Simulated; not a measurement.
Saddle point of C₂H₁₁AlOSi, singlet (C₂H₇AlO ([CH3][Al]([CH3])[OH]) + SiH₄ → CH₇AlOSi ([CH3][Al]([OH])[SiH3]) + CH₄; bonds formed: Al1–Si6, C2–H5; bonds broken: Al1–C2, H5–Si6), PBE0-D4/def2-TZVP structure:

Al1  (-0.246, 0.592, -0.287)
C2  (1.697, 0.769, 0.473)
C3  (-0.287, -0.190, -2.067)
O4  (-1.079, 1.974, 0.266)
H5  (0.610, -0.193, 0.919)
Si6  (-0.780, -1.409, 1.377)
H7  (1.998, 0.837, 1.520)
H8  (1.722, 1.803, 0.095)
H9  (2.415, 0.164, -0.081)
H10  (0.122, 0.508, -2.804)
H11  (-1.306, -0.434, -2.379)
H12  (0.303, -1.109, -2.113)
H13  (-2.020, 2.103, 0.172)
H14  (-0.659, -1.266, 2.856)
H15  (-2.242, -1.405, 1.060)
H16  (-0.247, -2.746, 0.993)
(Å)

Energies are electronic, without zero-point energy. Barriers and step energies count from the start structure reached by relaxing down the imaginary mode; all methods use the PBE0-D4 structures, on which another method's saddle can fall below an end. Computed with an electronic-structure code (basis: def2-TZVPP, with def2-QZVPP for the basis limit); correlated methods freeze the cores. B3LYP uses VWN-RPA correlation. Extrapolation: Hartree–Fock as exp(−7.88 √X), correlation as X^−2.97.

```json
{"method": "SPW92", "barrier (eV)": "1.142", "step energy (eV)": "-0.073"}
{"method": "PBE-D4", "barrier (eV)": "1.327", "step energy (eV)": "-0.152"}
{"method": "BLYP-D4", "barrier (eV)": "1.577", "step energy (eV)": "-0.062"}
{"method": "r2SCAN-D4", "barrier (eV)": "1.470", "step energy (eV)": "-0.059"}
{"method": "B97M-V", "barrier (eV)": "1.594", "step energy (eV)": "-0.079"}
{"method": "PBE0-D4", "barrier (eV)": "1.511", "step energy (eV)": "-0.123"}
{"method": "B3LYP-D4", "barrier (eV)": "1.709", "step energy (eV)": "-0.047"}
{"method": "r2SCAN0-D4", "barrier (eV)": "1.617", "step energy (eV)": "-0.049"}
{"method": "BHLYP-D4", "barrier (eV)": "?", "step energy (eV)": "-0.016"}
{"method": "CAM-B3LYP-D4", "barrier (eV)": "1.825", "step energy (eV)": "-0.012"}
{"method": "wB97X-V", "barrier (eV)": "1.816", "step energy (eV)": "-0.049"}
{"method": "wB97M-V", "barrier (eV)": "1.838", "step energy (eV)": "0.035"}
{"method": "B2PLYP", "barrier (eV)": "1.798", "step energy (eV)": "-0.039"}
{"method": "PBE-QIDH", "barrier (eV)": "?", "step energy (eV)": "-0.061"}
{"method": "RPA on PBE", "barrier (eV)": "?", "step energy (eV)": "-0.045"}
{"method": "HF", "barrier (eV)": "2.456", "step energy (eV)": "-0.051"}
{"method": "MP2", "barrier (eV)": "1.815", "step energy (eV)": "0.020"}
{"method": "CCSD", "barrier (eV)": "1.934", "step energy (eV)": "-0.044"}
{"method": "CCSD(T)", "barrier (eV)": "1.824", "step energy (eV)": "-0.045"}
```

Question: Fill in the withheld barriers. (An estimate is asked for; the value comes from the calculation.)

Answer: Computed: RPA on PBE 1.814; BHLYP-D4 1.951; PBE-QIDH 1.716 eV. Each is the energy of the saddle less that of the start structure, by the same method.

For comparison, the barrier by CCSD(T) at an estimated basis limit (MP2 extrapolated from triple and quadruple zeta, plus CCSD(T) − MP2 in triple zeta) is 1.798 eV.

The T1 diagnostic stays at or below 0.012.

Labels in which every atom is bracketed show which atoms are joined, not bond orders.

For scale, one of the runs: CCSD(T)/def2-TZVPP, 331 basis functions, launched by `dft run in.yaml --threads 8 --pin off --events-out ev --progress --plain --max-ram 19148MiB`. Time: 3.7 min of wall clock on 8 CPU threads of an Arm Neoverse V2; the host was shared. Peak host memory: 14 GiB.
